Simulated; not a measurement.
The gradient vanishes at this geometry of SnH3(OH) (point group Cs).

```xyz
6

Sn     0.0000     0.4059    -0.2874
H      1.4225     0.5933    -1.2325
H      0.0000     1.4279     1.1001
H     -1.4224     0.5932    -1.2326
O      0.0001    -1.4918     0.3410
H     -0.0001    -1.5284     1.3116
```
Charge 0, spin multiplicity 1.

Problem. Minimum or saddle, according to PBE-D3(BJ)/def2-TZVP with def2 ECPs, restricted?

Solution. First-order saddle, 130i cm⁻¹. Harmonic wavenumbers (cm⁻¹): 130i, 458, 490, 576, 670, 679, 682, 862, 1859, 1884, 1884, 3737. The lowest imaginary mode moves mainly H6. Stepping along it and relaxing lowers the energy by 0.95 kJ/mol: the bonds are kept, in a shape that is tetrahedral (that point against this one: another conformation, H–O–Sn–H torsions 60/61/180° against 0/121°), and the point group is then Cs (minimum). The finite-difference Hessian keeps the D3 coordination weights fixed.
